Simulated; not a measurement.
Reactions of `C[CH2][Zn][SH]`.

Isolated molecules relaxed with PBE0-D4/def2-TZVP; ΔE leaves out vibrations. CCSD(T)/CBS adds triple-zeta CCSD(T) − MP2 to the extrapolated MP2 energy (def2 sets, frozen cores). This one scheme is used for every species. Double bonds are as drawn, so ΔE can hold a change between cis and trans. def2 core potentials past Kr. For In outer-core shells are correlated without core-valence functions, which leaves a few kJ/mol of doubt a bond. Scalar relativity is left out up to krypton. One conformer a species, not always the lowest.

```json
{"reaction": "`C[CH2][Zn][SH]` + `OC/C=C/Cl` → `C[CH2][ZnH]` + `OC/C=C(/S)Cl`", "MP2/CBS(def2) (kJ/mol)": "159"}
{"reaction": "`C[CH2][Zn][SH]` + `C[S][InH2]` → `C[S][Zn][SH]` + `C[CH2][InH2]`", "MP2/CBS(def2) (kJ/mol)": "17"}
{"reaction": "`C[CH2][Zn][SH]` + `CSC` → `C[CH2][Zn][CH3]` + `CSS`", "MP2/CBS(def2) (kJ/mol)": "101"}
{"reaction": "`C[CH2][Zn][SH]` + BH₃ → `[BH2][Zn][CH2]C` + H₂S", "MP2/CBS(def2) (kJ/mol)": "136"}
```

(1) Give the CCSD(T)/CBS values in the same order. (An estimate is asked.)

Largest T1 diagnostic: 0.014, for `C[S][InH2]`.

Answers

(1) Computed: 161, 15, 102, 128 kJ/mol.

Wall times of runs on species here: PBE0-D4/def2-TZVP vibrational analysis (10 runs), 2.9 s to 7.7 min each. They ran on 2 to 4 threads of AMD EPYC 7R13 or Arm Neoverse V2 (where recorded), plus one NVIDIA H100 GPU for one of the runs. Some shared hosts and GPUs; development build.
